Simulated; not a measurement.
Values are calculated unless marked as measured or tabulated.
The californium ion Cf65+, configuration [Ar] 3d10 4s2 4p3 (the NIST ground configuration).

Code: a radial shooting solver on a logarithmic mesh with Libxc functionals. Model: scalar-relativistic Kohn-Sham, LB94 model potential, spin-polarised, spherical densities, finite nucleus; open shells are filled with parallel spins first (spin-orbit coupling, left out, can overturn this in heavy ions); Fermi nuclear charge, rms radius 5.84 fm (estimated from 0.836 A^(1/3) + 0.57 fm).

Energy parts (hartree):
part                   energy
kinetic            36082.4931
electron-nucleus  -69508.0417
Hartree             4584.2677
(The LB94 potential has no energy functional, so no total or exchange-correlation energy is given.)

Orbitals (lengths in bohr, moments of r in powers of bohr; r(max) is where P^2 peaks):
| orbital | occ. | eigenvalue (hartree) | <r> | r(max) | <r^4> |
|---|---|---|---|---|---|
| 1s up | 1 | -5146.532 | 0.01238 | 0.007204 | 1.380e-07 |
| 1s down | 1 | -5146.516 | 0.01238 | 0.007204 | 1.380e-07 |
| 2s up | 1 | -1108.878 | 0.05183 | 0.04362 | 0.00001813 |
| 2s down | 1 | -1108.760 | 0.05183 | 0.04362 | 0.00001813 |
| 2p up | 3 | -928.3565 | 0.04916 | 0.03798 | 0.00001760 |
| 2p down | 3 | -928.1987 | 0.04916 | 0.03799 | 0.00001760 |
| 3s up | 1 | -391.0055 | 0.1322 | 0.1232 | 0.0005989 |
| 3s down | 1 | -390.9305 | 0.1323 | 0.1232 | 0.0006004 |
| 3p up | 3 | -341.0277 | 0.1369 | 0.1271 | 0.0007282 |
| 3p down | 3 | -340.9810 | 0.1370 | 0.1271 | 0.0007302 |
| 3d up | 5 | -303.3431 | 0.1243 | 0.1037 | 0.0005456 |
| 3d down | 5 | -303.2977 | 0.1244 | 0.1037 | 0.0005470 |
| 4s up | 1 | -191.6256 | 0.2619 | 0.2595 | 0.008276 |
| 4s down | 1 | -191.5000 | 0.2613 | 0.2590 | 0.008206 |
| 4p up | 3 | -172.9776 | 0.2757 | 0.2745 | 0.01039 |
| 4p down | 0 | -172.7616 | 0.2750 | 0.2738 | 0.01031 |
| 4d up | 0 | -158.0474 | 0.2718 | 0.2681 | 0.01036 |
| 4d down | 0 | -157.8900 | 0.2709 | 0.2673 | 0.01024 |
| 5s up | 0 | -114.0464 | 0.4370 | 0.4547 | 0.06121 |
| 5s down | 0 | -113.7548 | 0.4376 | 0.4547 | 0.06144 |

The highest occupied level is 4p up at -4707.0 eV. The density falls to 0.001 e/bohr^3 at r = 0.71 bohr. Summed over all electrons, <r^2> = 0.7874 bohr^2, which gives a Langevin (diamagnetic) susceptibility term of -0.624 x 10^-6 cm^3/mol.

The run behind this took 0.23 s of wall time on one thread (processor not recorded).
